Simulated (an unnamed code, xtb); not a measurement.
One start relaxed at several levels (xtb for GFN2-xTB, else the unnamed code in def2-TZVP; the unnamed code runs restricted): [C3H9O2Si]+ (intended: bonds 9 C–H, 2 C–O, 1 C–Si, 2 O–Si), torsions set: C1-O2-Si3-C4 = 90 deg, C4-Si3-O5-C6 = 60 deg.

```xyz
15

C      1.6893    -1.8194     1.4082
O      1.2837    -0.8060     0.5011
Si     0.1426     0.2097     0.1458
C     -0.1073     1.9739     0.6994
O     -0.9737    -0.2799    -0.8284
C     -1.6114    -0.0609    -2.0776
H      0.8725    -2.5081     1.6125
H      2.5157    -2.3542     0.9429
H      2.0267    -1.3594     2.3354
H     -1.1078     2.1223     1.1059
H      0.6141     2.2693     1.4605
H     -0.0076     2.6630    -0.1396
H     -2.4408    -0.7645    -2.1364
H     -0.9100    -0.2455    -2.8902
H     -1.9863     0.9595    -2.1397
```
Charge +1, spin multiplicity 1.

Bonds are judged by distance (1.2 times the sum of covalent radii, 1.32 for bridging hydrogen, 1.5 where pieces are held stiffly; atoms across a flat four-ring of two O, N, S or halogen bridges, and doubly bridged s-block atoms, are not joined).

```csv
level,first stationary point,lowering from it (kcal/mol),final structure,point group,C–O bonds (Å),C–Si bonds (Å),O–Si bonds (Å),lowest mode (cm⁻¹),"rough cost (core-s, shared machine)"
GFN2-xTB,very flat minimum (lowest mode 14 cm⁻¹; its symmetry is not resolved),0.0,same bonds,C1,1.419 to 1.420,1.866,1.560 to 1.568,14,-
PBE,minimum,0.0,same bonds,C1 (close to Cs),1.456 to 1.459,1.829,1.582 to 1.587,37,500
PBE0,minimum,0.0,same bonds,Cs,[?],[?],[?],26,1000
```

Question: Estimate the withheld PBE0 entries.

Answer: 
- PBE0, C–O bonds (Å): 1.437 to 1.441
- PBE0, C–Si bonds (Å): 1.816
- PBE0, O–Si bonds (Å): 1.562 to 1.566
